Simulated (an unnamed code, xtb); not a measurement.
One start relaxed at several levels (xtb for GFN2-xTB, else the unnamed code in def2-TZVP with def2 ECPs; correlated levels with the program's default frozen cores; the unnamed code runs restricted): [IF4]+, start shape: square pyramidal with the centre at the apex.

```xyz
5

I      0.2053     0.4352     0.4581
F     -0.1453     1.2015    -1.3173
F     -1.7426     0.1981     0.3520
F      0.0427    -1.4191     1.0882
F      1.6400    -0.4157    -0.5810
```
Charge +1, spin multiplicity 1.

MP2 started from a stationary point reached with B3LYP (VWN5)-D3(BJ)/def2-TZVP with def2 ECPs. The start has about C4v symmetry, which a relaxation tends to keep; saddle points are then followed down their imaginary modes, and whether a run stops on one can hang on numerical noise. Bonds are judged by distance (1.2 times the sum of covalent radii, 1.32 for bridging hydrogen, 1.5 where pieces are held stiffly; atoms across a flat four-ring of two O, N, S or halogen bridges, and doubly bridged s-block atoms, are not joined).

```csv
level,first stationary point,lowering from it (kcal/mol),final structure,point group,F–I bonds (Å),lowest mode (cm⁻¹),"rough cost (core-s, shared machine)"
GFN2-xTB,minimum,0.0,"same bonds, square pyramidal with the centre at the apex",C4v,1.870,112,-
B3LYP (VWN5)-D3(BJ),"first-order saddle, 85i cm⁻¹",3.0,"same bonds, four-coordinate with largest angles of 165° and 102°",C2v,1.812 to 1.858,122,100
MP2,"first-order saddle, 92i cm⁻¹",3.4,"same bonds, four-coordinate with largest angles of 164° and 102°",C2v,1.791 to 1.838,131,500 (from a pre-relaxed start)
```
